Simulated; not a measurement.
Consider the redistribution: `CCB1CC1` + `B[AsH]N` → `BB1CC1` + `CC[AsH]N`.

Computed with an electronic-structure code on PBE0-D4/def2-TZVP structures; ΔE is electronic, products minus reactants. CBS: MP2 limit from def2 TZ/QZ plus the TZ coupled-cluster correction, frozen cores. For As outer-core shells are correlated without core-valence functions, which leaves a few kJ/mol of doubt a bond. Scalar relativity is left out up to krypton. Each species was taken in one conformer, which may not be the lowest.

```csv
species,CCSD/def2-TZVPP energy (Eh)
`CCB1CC1`,-182.25058
`B[AsH]N`,-2316.86859
`BB1CC1`,-129.13515
`CC[AsH]N`,-2369.97881
```

Task: Work out ΔE.

Result: ΔE = (-129.13515) + (-2369.97881) − (-182.25058) − (-2316.86859) = 0.00521 Eh = +0.14 eV. CCSD(T)/CBS gives +0.14 eV.

Largest T1 diagnostic among the species: 0.014.

From PBE to PBE0 (25 % exact exchange), in def2-TZVPP and without D4, ΔE moves by +0.05 eV.

Wall times of runs on species here: CCSD(T)/def2-TZVPP single point (4 runs), 48 s to 4.3 min each. They ran on 2 to 4 threads of various AMD EPYC and Arm Neoverse processors. Shared hosts; development build.
